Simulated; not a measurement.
Valence configurations of Rf (all share [Rn]). Calculated with a radial shooting solver on a logarithmic mesh with Libxc functionals: scalar-relativistic Kohn-Sham, PBE, spin-polarised, spherical densities, point nucleus; open shells are filled with parallel spins first (spin-orbit coupling, left out, can overturn this in heavy ions). Energies are relative to 5f14 6d2 7s2; eigenvalues in eV for spin up.

| valence | E (eV) | moment (Bohr magnetons) | e(5f) | e(6d) | e(7p) | e(7s) |
|---|---|---|---|---|---|---|
| 5f14 6d2 7s2 | 0.000 | 2 | -17.383 | -2.484 | - | -6.228 |
| 5f14 6d1 7s2 7p1 | 1.560 | 2 | -20.291 | -4.307 | -2.303 | -7.700 |
| 5f14 7s2 7p2 | 4.023 | 2 | -23.357 | - | -3.195 | -9.080 |
| 5f14 7s1 7p3 | 8.952 | 4 | -24.886 | - | -3.914 | -10.259 |
| 5f14 6d2 7p2 | 9.157 | 4 | -20.773 | -5.204 | -2.975 | - |
| 5f13 6d3 7s2 | 16.551 | 4 | -22.714 | -3.556 | - | -6.753 |
| 5f12 6d4 7s2 | 36.580 | 6 | -28.077 | -4.605 | - | -7.170 |
| 5f11 6d4 7s2 7p1 | 65.030 | 8 | -37.087 | -8.157 | -2.521 | -9.366 |
| 5f12 7s1 7p5 | 69.156 | 4 | -43.577 | - | -5.446 | -14.166 |
| 5f11 6d4 7p3 | 76.823 | 10 | -40.337 | -10.947 | -4.010 | - |

NIST lists [Rn] 5f14 6d2 7s2 as the ground configuration; this level of theory agrees among the configurations tried. The energies are those of spherical high-spin densities, not of single terms.

Run times: 10 timed runs behind this took 0.52 to 0.56 s of wall time each (median 0.54 s), on one thread (processor not recorded).
